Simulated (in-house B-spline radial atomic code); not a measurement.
Radial electron density of Ag VII (Ag6+), [Kr] 4d5. All numbers are computed (scalar-relativistic (X2C) Hartree-Fock with fractional occupations, spin-polarised, spherical fractional occupations; Fermi nucleus of rms radius 4.5454 fm) with a radial B-spline atomic code at the basis-set limit, not measured.

One-electron X2C: radii and densities carry no picture-change correction, so inner-shell <1/r> comes out high (for 1s by about 2 % at Z = 33, 5 % at 54, 10 % at 75, 30 % at 118) and <r> low.

Columns: r (bohr), 4πr²n(r) (electrons per bohr), bar.

```
0.000925     1.56 #
 0.00112    2.131 #
 0.00136    2.914 ##
 0.00166    4.002 ##
 0.00201    5.398 ###
 0.00244    7.264 ####
 0.00296     9.69 ######
  0.0036    12.85 #######
 0.00437     16.8 ##########
 0.00531    21.68 #############
 0.00644    27.42 ################
 0.00782    34.02 ####################
  0.0095    41.13 ########################
  0.0115    48.09 ############################
   0.014    54.41 ###############################
   0.017    58.85 ##################################
  0.0207    60.65 ###################################
  0.0251    59.47 ##################################
  0.0304    56.12 ################################
   0.037    52.46 ##############################
  0.0449    51.43 ##############################
  0.0545    55.23 ################################
  0.0662    63.59 #####################################
  0.0804    72.56 ##########################################
  0.0976    76.14 ############################################
   0.118    70.92 #########################################
   0.144    59.32 ##################################
   0.175    50.98 #############################
   0.212    52.22 ##############################
   0.258    59.25 ##################################
   0.313    60.15 ###################################
    0.38    48.45 ############################
   0.461    30.69 ##################
    0.56    18.63 ###########
    0.68    16.35 #########
   0.825    17.51 ##########
       1    15.55 #########
    1.22    10.05 ######
    1.48    4.787 ###
    1.79    1.686 #
    2.18   0.3999 
    2.65  0.06326 
    3.21  0.00627 
     3.9 0.0003163
```

On this grid the curve has 4 maxima, near 0.0207, 0.0976, 0.313, 0.825 bohr.

The 4p up radial function P(r) = rR(r), positive near the nucleus:

```csv
r (bohr),P
0.00136,0.001554
0.00201,0.003014
0.00296,0.005861
0.00437,0.01148
0.00644,0.0223
0.0095,0.04281
0.014,0.07984
0.0207,0.143
0.0304,0.2357
0.0449,0.3474
0.0662,0.4154
0.0976,0.3202
0.144,-0.03793
0.212,-0.5058
0.313,-0.5782
0.461,0.09931
0.68,0.9869
1,1.117
1.48,0.5475
2.18,0.1111
3.21,0.006902
```

The calculation behind this took 0.41 s on one thread (processor not recorded).
